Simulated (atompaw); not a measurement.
**Pseudopotential generation for calcium (Ca): PAW (atompaw), LDA (PW92), scalar-relativistic.**

```
Element                 : Ca
Generator               : atompaw 4.2.0.5
Type                    : PAW
Functional              : LDA (PW92)
Relativity              : scalar-relativistic
Frozen core             : [Ne]
Valence charge          : 10
Reference configuration : 3s2 3p6 3d0 4s2 4p0
Partial waves           : 3s (bound): rc 1.70 bohr; 4s (bound): rc 2.15 bohr; 3p (bound): rc 2.10 bohr; 4p (bound, empty): rc 2.55 bohr; 3d (bound, empty): rc 2.60 bohr; 3d channel at 3.55 Ry: rc 2.60 bohr
Local potential         : troulliermartins scheme with l = 3 at 0.5 Ry, radius 2.10 bohr
Core correction         : smooth core density matched at 1.45 bohr
Augmentation charge     : sinc compensation charge, radius 2.55 bohr; PAW radius 2.60 bohr; waves and projectors: custom rrkj vanderbiltortho
```

(1) Does the generator finish with these settings?

Results:

(1) No. atompaw 4.2.0.5 stopped with "atompaw: The overlap operator has at least one negative eigenvalue!": the overlap operator built from these waves and projectors is not positive definite.

Run time: the atompaw run behind this lasted 8.1 s of wall time on one thread (processor not recorded).
